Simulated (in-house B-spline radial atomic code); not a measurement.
Configurations of neutral rutherfordium, with energies counted from [Rn] 5f14 6d2 7s2. Method: Dirac-Hartree-Fock, average of configuration, Fermi nucleus of rms radius 5.95324 fm. Calculated with a radial B-spline atomic code at the basis-set limit. Energies include first-order Breit, QED and recoil terms.

Occupations are held fixed; configurations that lie above the ionisation limit could autoionise.

```tsv
configuration	E - E(ref) (eV)	highest orbital	its <r> (bohr)
[Rn] 5f14 6d1 7s2 7p1	0.58441	7p3/2	5.349
[Rn] 5f14 6d1 7s2 9f1	4.2587	9f5/2	67.26
[Rn] 5f14 6d2 7s1 7f1	6.432	7f5/2	31.36
[Rn] 5f14 6d2 6g1 7s1	6.5996	6g7/2	44
[Rn] 5f13 6d2 7s2 8s1	19.015	8s1/2	9.188
[Xe] 4f14 5d10 5f14 6s2 6p5 6d2 7s2 10s1	40.249	10s1/2	30.17
```

(1) Order these further configurations by energy, lowest first.
A. [Xe] 4f14 5d10 5f14 6s2 6p5 6d2 7s2 8s1
B. [Rn] 5f14 6d1 7s2 9p1
C. [Xe] 4f14 5d10 5f14 6s2 6p5 6d2 6f1 7s2
D. [Rn] 5f14 6d1 7s2 9s1
E. [Rn] 5f14 6d1 7s2 11p1

(2) How far above the reference does [Rn] 5f13 6d2 7s2 10p1 lie?

(3) How far above the reference does [Rn] 5f14 6d2 7s1 9f1 lie?

Results:

(1) D (3.4139 eV), B (3.712 eV), E (4.1689 eV), A (38.627 eV), C (40.077 eV).

(2) 20.792 eV; its least bound orbital is 10p3/2 with <r> = 38.33 bohr.

(3) 6.6992 eV; its least bound orbital is 9f5/2 with <r> = 67.29 bohr.

Cost: 14 timed runs behind this took 1.8 to 11 s of wall time each (median 6.5 s), on one thread (processor not recorded).
